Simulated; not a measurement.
The numbers below are computed, except where a source is named.
All-electron atom: Sg V in [Rn] 5f14 6d2. Code: a radial shooting solver on a logarithmic mesh with Libxc functionals. Model: scalar-relativistic Kohn-Sham, PBE, spin-polarised, spherical densities, finite nucleus; open shells are filled with parallel spins first (spin-orbit coupling, left out, can overturn this in heavy ions); Fermi nuclear charge, rms radius 5.97 fm (estimated from 0.836 A^(1/3) + 0.57 fm).

Unscreened Slater integrals over Kohn-Sham orbitals (hartree). They are taken over the spin-up orbitals.

| integral | value |
|---|---|
| F0(6d,6d) | 0.47933 |
| F2(6d,6d) | 0.26044 |
| F4(6d,6d) | 0.17578 |
| F0(6d,5f) | 0.59067 |
| F2(6d,5f) | 0.18328 |
| F4(6d,5f) | 0.093414 |
| G1(6d,5f) | 0.075711 |
| G3(6d,5f) | 0.063839 |
| G5(6d,5f) | 0.050244 |
| F0(6d,6p) | 0.54561 |
| F2(6d,6p) | 0.27051 |
| G1(6d,6p) | 0.30241 |
| G3(6d,6p) | 0.19123 |
| F0(6d,6s) | 0.57340 |
| G2(6d,6s) | 0.14318 |
| F0(5f,5f) | 1.0541 |
| F2(5f,5f) | 0.53102 |
| F4(5f,5f) | 0.35067 |
| F6(5f,5f) | 0.25915 |
| F0(5f,6p) | 0.77461 |
| F2(5f,6p) | 0.32188 |
| G2(5f,6p) | 0.17683 |
| G4(5f,6p) | 0.13615 |
| F0(5f,6s) | 0.90955 |
| G3(5f,6s) | 0.25788 |
| F0(6p,6p) | 0.66734 |
| F2(6p,6p) | 0.36712 |
| F0(6p,6s) | 0.73217 |
| G1(6p,6s) | 0.43939 |
| F0(6s,6s) | 0.83266 |

Derived for the open shells (J is the average intra-shell exchange parameter used in DFT+U). 6d: Racah B = F2/49 - 5 F4/441 = 0.003322 hartree, C = 35 F4/441 = 0.01395 hartree, C/B = 4.20, F4/F2 = 0.675, J = (F2 + F4)/14 = 0.03116 hartree.

Timing: the calculation behind this needed 0.3 s on one thread (processor not recorded).
